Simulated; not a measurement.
`CC(C)[SiH]` + HCl → `[SiH]Cl` + propane at 500 K and 1 bar (ligand exchange at the Si–C bond).

Calculated with an electronic-structure code (gas phase, PBE0-D4/def2-TZVP geometries, no zero-point term in ΔE). CBS: MP2 limit from def2 TZ/QZ plus the TZ coupled-cluster correction, frozen cores. This one scheme is used for every species.

| species | CCSD(T)/CBS energy (Eh) | H − E (kJ/mol) | S (J/(mol·K)) |
| --- | --- | --- | --- |
| `CC(C)[SiH]` | -407.98328 | 303.6 | 367.7 |
| HCl | -460.38127 | 32.5 | 201.9 |
| `[SiH]Cl` | -749.43948 | 39.6 | 274.0 |
| `CCC` | -118.98051 | 304.1 | 314.1 |

H − E and S are ideal-gas, rigid-rotor, harmonic terms from PBE0-D4/def2-TZVP, for one conformer and one mirror image of each species. 1 Eh = 2625.50 kJ/mol, R = 8.31446 J/(mol·K).

By hand: ΔE, ΔH, ΔS and ΔG.

ΔE = (-749.43948) + (-118.98051) − (-407.98328) − (-460.38127) = -0.05544 Eh = -145.6 kJ/mol. Δ(H − E) = 39.6 + 304.1 − 303.6 − 32.5 = 7.6, so ΔH = -138.0 kJ/mol. ΔS = 274.0 + 314.1 − 367.7 − 201.9 = 18.5 J/(mol·K). ΔG = -138.0 − 500 × (18.5)/1000 = -147.2 kJ/mol.

By hand: the equilibrium constant, and the temperature at which ΔG would vanish if ΔH and ΔS stayed fixed.

log₁₀ K = −ΔG/(RT ln 10) = 15.4. ΔH and −TΔS have one sign here, so there is no such temperature.

ΔH outweighs TΔS. A doubt of 5 kJ/mol in ΔE shifts log₁₀ K by 0.5 here. Other conformers and mirror images would add mixing entropy, several J/(mol·K) or more a flexible species. These are equilibria of isolated gas molecules and say nothing of rates. Largest T1 diagnostic: 0.013 (customary marks: 0.02 for closed shells, 0.045 for open ones).

Wall times of runs on species here (2 to 12 atoms): PBE0-D4/def2-TZVP relaxation (4 runs), 0.65 to 36 s each; PBE0-D4/def2-TZVP vibrational analysis (4 runs), 1.5 s to 3.9 min each. They ran on 2 threads (processor not recorded). The program was a development build.
